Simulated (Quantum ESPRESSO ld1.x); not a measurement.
Q: Am76+, 19 electrons, occupied as [Ar] 3d1. All-electron calculation, scalar-relativistic Kohn-Sham, LDA (Slater exchange, VWN5 correlation), spin-polarised, spherical densities, point nucleus; open shells are filled with parallel spins first. Program: ld1.x of Quantum ESPRESSO 7.5. Some entries of the table are withheld. Estimate them.

orbital,occ.,eigenvalue (eV),<r^2> (bohr^2),<r> (bohr)
1s up,1,-132170,0.0002382,0.01299
1s down,1,-132170,0.0002382,0.01299
2s up,1,-30209.6,0.003498,0.05420
2s down,1,-30202.1,0.003497,0.05419
2p up,3,(1),0.003168,0.05087
2p down,3,(2),0.003167,0.05086
3s up,1,-11767.0,0.02048,0.1338
3s down,1,-11757.3,0.02049,0.1339
3p up,3,-10555.9,(3),(4)
3p down,3,-10546.6,(5),(6)
3d up,1,-9734.28,0.01716,0.1220
3d down,0,-9722.74,0.01718,0.1220

A: 
(1) 2p up eigenvalue (eV): -25958.4
(2) 2p down eigenvalue (eV): -25951.8
(3) 3p up <r^2> (bohr^2): 0.02153
(4) 3p up <r> (bohr): 0.1363
(5) 3p down <r^2> (bohr^2): 0.02155
(6) 3p down <r> (bohr): 0.1364

Run time: the calculation behind this took 0.72 s on one thread (processor not recorded).
